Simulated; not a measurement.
Values are calculated unless marked as measured or tabulated.
Fl I, 114 electrons, occupied as [Rn] 5f14 6d10 7s1.75 7p2.25 (fractional occupations, a model configuration).

Code: a radial shooting solver on a logarithmic mesh with Libxc functionals. Model: scalar-relativistic Kohn-Sham, LDA (Slater exchange, Perdew-Wang correlation), spin-polarised, spherical densities, finite nucleus; open shells are filled with parallel spins first (spin-orbit coupling, left out, can overturn this in heavy ions); Fermi nuclear charge, rms radius 6.1 fm (estimated from 0.836 A^(1/3) + 0.57 fm).

Energy parts (hartree):
total: -49207.3920
kinetic: 66160.9639
electron-nucleus: -132085.9218
Hartree: 17401.0324
exchange-correlation: -683.4665

Orbitals (lengths in bohr, moments of r in powers of bohr):
orbital  occ.  eigenvalue (hartree)      <r^2>
1s up       1             -7411.672  0.0001319
1s down     1             -7411.671  0.0001319
2s up       1             -1522.603   0.001913
2s down     1             -1522.603   0.001913
2p up       3             -1129.210   0.002035
2p down     3             -1129.210   0.002035
3s up       1             -409.9514    0.01251
3s down     1             -409.9510    0.01251
3p up       3             -305.2960    0.01527
3p down     3             -305.2956    0.01527
3d up       5             -244.0501    0.01310
3d down     5             -244.0498    0.01310
4s up       1             -118.1926    0.05582
4s down     1             -118.1921    0.05582
4p up       3             -84.35724    0.07167
4p down     3             -84.35669    0.07167
4d up       5             -61.09201    0.07739
4d down     5             -61.09145    0.07739
4f up       7             -39.80578    0.06958
4f down     7             -39.80524    0.06958
5s up       1             -31.29288     0.2134
5s down     1             -31.29200     0.2134
5p up       3             -19.94197     0.2898
5p down     3             -19.94101     0.2898
5d up       5             -11.40377     0.3703
5d down     5             -11.40255     0.3703
6s up       1              -6.00313     0.8663
6s down     1              -6.00089     0.8662
5f up       7              -3.63921     0.5242
5f down     7              -3.63763     0.5241
6p up       3              -2.87727      1.365
6p down     3              -2.87412      1.362
6d up       5              -0.65705      2.761
6d down     5              -0.64475      2.701
7s up       1              -0.60158      5.298
7s down  0.75              -0.57130      5.179
7p up    2.25              -0.14873      13.87
7p down     0              -0.10729      15.10

The highest occupied level is 7p up at -4.047 eV. The spin density at the nucleus is 592.5 e/bohr^3 (1s -0.3, 2s 1.6, 3s 0.6, 4s -0.1, 5s 0.1, 6s -0.7, 7s 591.3). The electron density at the nucleus is 4.863e+07 e/bohr^3 (large components only).

Run time: the run behind this needed 0.42 s on one thread (processor not recorded).
